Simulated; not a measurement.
The mendelevium ion Md3+, configuration [Rn] 5f11.5 7s0.5 (fractional occupations, a model configuration). All-electron calculation, Dirac Kohn-Sham, PBE, spin-unpolarised, spherical densities, finite nucleus; open shells fill j = l - 1/2 first; Fermi nuclear charge, rms radius 5.89 fm (estimated from 0.836 A^(1/3) + 0.57 fm). Program: a radial shooting solver on a logarithmic mesh with Libxc functionals.

Unscreened Slater integrals over Kohn-Sham orbitals (eV). Large and small components are both included.

\begin{tabular}{lr}
integral & value \\ \hline
F0(7s1/2,7s1/2) & 8.5380 \\
F0(7s1/2,5f7/2) & 10.724 \\
G3(7s1/2,5f7/2) & 0.65835 \\
F0(7s1/2,5f5/2) & 10.753 \\
G3(7s1/2,5f5/2) & 0.62634 \\
F0(7s1/2,6p3/2) & 10.177 \\
G1(7s1/2,6p3/2) & 1.4749 \\
F0(5f7/2,5f7/2) & 23.924 \\
F2(5f7/2,5f7/2) & 11.881 \\
F4(5f7/2,5f7/2) & 7.7678 \\
F6(5f7/2,5f7/2) & 5.7087 \\
F0(5f7/2,5f5/2) & 24.257 \\
F2(5f7/2,5f5/2) & 12.053 \\
F4(5f7/2,5f5/2) & 7.8852 \\
G2(5f7/2,5f5/2) & 12.031 \\
G4(5f7/2,5f5/2) & 7.8736 \\
G6(5f7/2,5f5/2) & 5.7891 \\
F0(5f7/2,6p3/2) & 17.877 \\
F2(5f7/2,6p3/2) & 7.5038 \\
G2(5f7/2,6p3/2) & 4.4632 \\
G4(5f7/2,6p3/2) & 3.3581 \\
F0(5f5/2,5f5/2) & 24.604 \\
F2(5f5/2,5f5/2) & 12.243 \\
F4(5f5/2,5f5/2) & 8.0173 \\
F0(5f5/2,6p3/2) & 17.997 \\
F2(5f5/2,6p3/2) & 7.4095 \\
G2(5f5/2,6p3/2) & 4.2339 \\
G4(5f5/2,6p3/2) & 3.2122 \\
F0(6p3/2,6p3/2) & 15.500 \\
F2(6p3/2,6p3/2) & 8.5009 \\
\end{tabular}

Time and hardware: the run behind this took 0.19 s (wall time) on one thread (processor not recorded).
